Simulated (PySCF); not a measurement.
C$_{3}$H$_{8}$N, charge -1, singlet, at a GFN2-xTB geometry (a state made from the parent by changing its charge) (in this run its highest filled SCF level lies above zero, so its values depend strongly on the basis, on diffuse functions most of all). Base run: WB97X/6-31G, TDDFT (PySCF).

The PySCF input:
```python
from pyscf import gto, scf, dft, tdscf

mol = gto.M(
    atom='''
C    -1.05784195    0.88350601    0.43499676
C    -0.05820122   -0.08755071   -0.35589122
C     1.36955242    0.34488321    0.02732890
N    -0.20254920   -1.43620977   -0.14162307
H    -0.86542305    1.93827027    0.21350186
H    -0.94833135    0.71875847    1.50702898
H    -2.08652034    0.65210295    0.15586601
H    -0.20375707    0.29587151   -1.47023479
H     1.53222596    1.41043689   -0.15715424
H     1.53840873    0.13456875    1.08212879
H     2.08973378   -0.22959894   -0.55203133
H    -1.15954784   -1.71197265   -0.42635033
''',
    basis='6-31g',
    charge=-1,
    verbose=4,
)

mf = dft.RKS(mol)
mf.xc = 'wb97x'
mf.kernel()
td = mf.TDDFT()
td.nstates = 5
td.kernel()
td.analyze()
```

Variants of this job, named by their change:

```csv
change,first excitation (eV),oscillator strength of the first,second (eV),core-seconds (rough)
base,4.71,0.018,6.12,100
functional = blyp,3.27,0.019,4.54,20
states = triplets; response = Tamm-Dancoff,4.36,-,5.86,50
functional = hf,5.79,0.010,7.45,6
nstates = 10,4.71,0.018,6.12,100
functional = pbe,3.37,0.019,4.65,20
functional = pbe0,4.13,0.019,5.46,60
guess vectors = 13 for 5 states,4.71,0.018,6.12,100
nstates = 15,4.71,0.018,6.12,100
response = Tamm-Dancoff,4.74,0.021,6.13,60
functional = bhandhlyp,4.73,0.018,6.06,90
```

An iterative solver can miss low states, so a row lists the states that it found.
